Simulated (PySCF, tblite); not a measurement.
Isomers of C4H7FSSi, one GFN2-xTB conformer each. Single-point energies are computed at PBE0/pcSseg-1 (PySCF, gas phase, no added dispersion term), electronic only.

Question: Rank them by PBE0/pcSseg-1 energy, lowest first (kJ/mol).
A. `[F:1][C@@H:2]1[CH2:3][CH:4]=[C:5]1[SiH2:6][SH:7]` with C4–C5–Si6–S7 4°, C5–Si6–S7–H -52°
B. `[F:1][Si@@H:2]1[CH2:3][CH2:4][C:5](=[S:6])[CH2:7]1` with F1–Si2–C3–C4 -103°, Si2–C3–C4–C5 -30°, C3–C4–C5–S6 -134°, C4–C5–C7–Si2 -33°

Answer: B (0.0), A (228.4).

As drawn, the lower has an Si–F bond and a C=S bond, which the higher lacks; the higher has a four-membered ring, an S–H bond and a C=C bond outside aromatic rings, which the lower lacks. GFN2-xTB itself gives, in the same order: 0.0, 176.6. Both levels put the same isomer lowest.

Question: Which frontier levels, dipoles and rotational constants go with these structures?

Answer: 
```json
{"SMILES": "F[Si@@H]1CCC(=S)C1", "HOMO (eV, PBE0/pcSseg-1)": "-6.35", "LUMO (eV)": "-2.07", "dipole (D)": "1.80", "A, B, C (MHz)": "4236, 1028, 906.2"}
{"SMILES": "F[C@@H]1CC=C1[SiH2]S", "HOMO (eV, PBE0/pcSseg-1)": "-7.33", "LUMO (eV)": "-0.79", "dipole (D)": "1.93", "A, B, C (MHz)": "3860, 919.0, 779.1"}
```

Question: What happens when harmonic zero-point energies from GFN2-xTB frequencies are added?

Answer: 
```json
{"SMILES": "F[Si@@H]1CCC(=S)C1", "ZPE (kJ/mol)": "262.3", "electronic (kJ/mol)": "0.0", "with ZPE (kJ/mol)": "0.0"}
{"SMILES": "F[C@@H]1CC=C1[SiH2]S", "ZPE (kJ/mol)": "244.4", "electronic (kJ/mol)": "228.4", "with ZPE (kJ/mol)": "210.4"}
```

The zero-point energies span 17.9 kJ/mol. The order is unchanged.

Wall time of the runs with 14 atoms in the input: PBE0/pcSseg-1 NMR shielding in PySCF (2 runs), 40 to 46 s each. They ran on one thread of Arm Neoverse N1. The times give a sense of scale. The hosts were shared, so the times are rough.
